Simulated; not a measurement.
Results of a calculation; reference values are marked as such.
Species: V XXIII. Configuration: 1s1.

Code: a radial shooting solver on a logarithmic mesh with Libxc functionals. Model: non-relativistic Kohn-Sham, PBE, spin-polarised, spherical densities, point nucleus; open shells are filled with parallel spins first.

Energy parts (Ry):
part                       energy
total                  -528.71198
kinetic                 528.69962
electron-nucleus      -1057.69807
Hartree                  14.36235
exchange-correlation    -14.07589

Orbitals (lengths in bohr, moments of r in powers of bohr; <r^-3> diverges for s and p1/2; r(max) is where P^2 peaks; r(90%) holds 90 % of the orbital's charge):
orbital  occ.  eigenvalue (Ry)  <r^-3>   r(max)  r(90%)       <r^4>
1s up       1        -518.2162       -  0.04344   0.116  0.00008120
2s up       0        -125.6913       -   0.2294   0.402     0.01081
2p up       0        -124.8465   487.6   0.1764   0.354    0.006439

The highest occupied level is 1s up at -7050.7 eV. The density falls to 0.001 e/bohr^3 at r = 0.33 bohr. Virial ratio -V/T = 2.00002. The electron density at the nucleus is 3880 e/bohr^3.

Timing: the calculation behind this took 0.02 s of wall time on one thread (processor not recorded).
